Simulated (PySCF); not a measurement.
Po⁻ (polonium, charge -1) across methods

[Xe] 4f14 5d10 6s2 6p5, 2P determinant. Calculation: PySCF 2.14, in aug-cc-pVTZ-PP with one added diffuse shell each of d, f type with ECP60MDF (6s5p5d3f, 67 functions); a scalar-relativistic core potential.

```
   method  E (hartree)  mean ε 6s β (eV)  mean ε 6p α (eV)  mean ε 6p β (eV)  Σ⟨r²⟩ (bohr²)   ⟨S²⟩
BHandHLYP    -237.7550           -12.525            -1.365            -0.761          91.03  0.754
  wB97M-V    -237.8024           -13.657            -2.534            -1.927          90.95  0.753
      LDA    -237.5671           -10.191             0.117             0.605          92.43  0.752
     PBE0    -237.8656           -11.215            -0.640            -0.042          91.05  0.755
      PBE    -237.8826            -9.850             0.233             0.752          92.61  0.754
      UHF   -236.75983           -14.490            -2.780            -1.840          91.12  0.762
   r2SCAN    -237.9692           -10.099            -0.012             0.612          91.20  0.758
    B97-3    -237.8996           -11.284            -0.640            -0.035          91.95  0.754
```

**Question.** Estimate the same row for PW91.

**Answer.** E (hartree) = -237.9753; mean ε 6s β (eV) = -9.893; mean ε 6p α (eV) = 0.213; mean ε 6p β (eV) = 0.727; Σ⟨r²⟩ (bohr²) = 92.31; ⟨S²⟩ = 0.754.

Energies and moments cover only the electrons outside the core potential. Spin-orbit coupling, absent here, splits the open shell strongly.

The highest occupied level is positive at PW91, LDA, PBE, r2SCAN: only the finite basis holds that electron, which in a density functional comes from self-interaction.
